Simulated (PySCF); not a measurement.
# Structure from NMR data

Molecular formula: C7H11OP. Simulated spectra:

1H NMR (400 MHz, computed): δ 6.58 (m, 1H), 5.07 (m, 1H), 3.72 (s, 3H), 2.29 (m, 3H), 2.03 (m, 3H).

13C{1H} NMR (computed): δ 162.1 (C), 153.7 (C), 131.3 (CH), 113.5 (C), 56.3 (CH3), 20.7 (CH3), 12.2 (CH3).

- geometry from PBE0-D3(BJ)/def2-SVP
- PBE0/pcSseg-1 with gauge-including orbitals
- program: PySCF
- isolated molecule, one conformer, relativity neglected, averaged over atoms made equivalent by symmetry, fast rotation or ring inversion

Scale: 1H (σref 31.27), 13C (σref 184.41) against TMS (reference shieldings calculated alike).

Which of these isomers gave the spectra?
A. Cc1pcoc1C(C)C
B. COc1cc(C)[pH]c1C
C. CC(C)(C)c1cpco1

Results:

B. 

7 carbon signals for 7 carbons: no two carbons are equivalent. Carbon types of the structure: 3 × C, 1 × CH, 3 × CH3, leaving 1 H on heteroatoms. δC 162.1, 153.7, 113.5: unsaturated ring carbon. δC 131.3: unsaturated ring CH. δC 56.3: methyl carbon bonded to O; pulled downfield by the heteroatom. δC 20.7, 12.2: methyl carbon on an unsaturated ring; saturated and bonded to C and H only. δH 3.72: hydrogen on a methyl carbon bonded to O; its carbon carries O, which withdraws density.

The others: Cc1pcoc1C(C)C would give 6 carbon signals, not 7; CC(C)(C)c1cpco1 would give 5 carbon signals, not 7.

Splittings by 31P in the carbon and heteronuclear signals aren't shown, as no couplings were computed. Shifts are as computed. Against solution values, carbons near 30 ppm lie about +2 ppm off and those near 130 ppm about +5 ppm. Of 1309 compounds with measured shifts, 239 miss one by over three times the rms of a fit or turn the order of signals round; such compounds aren't used in these exercises. No couplings were computed; multiplicities are counted from neighbouring protons, with m where these are inequivalent, close in shift, in a saturated or five-membered ring or joined by F or P, and br s for small geminal =CH2 splittings.

Run times: 3 timed runs behind this (PBE0/pcSseg-1 NMR shielding; inputs of 20 atoms) needed 42 to 55 s of wall time each, on one thread of Arm Neoverse V1 or Intel Xeon Platinum 8488C. The hosts were shared with other jobs, which can slow a run.
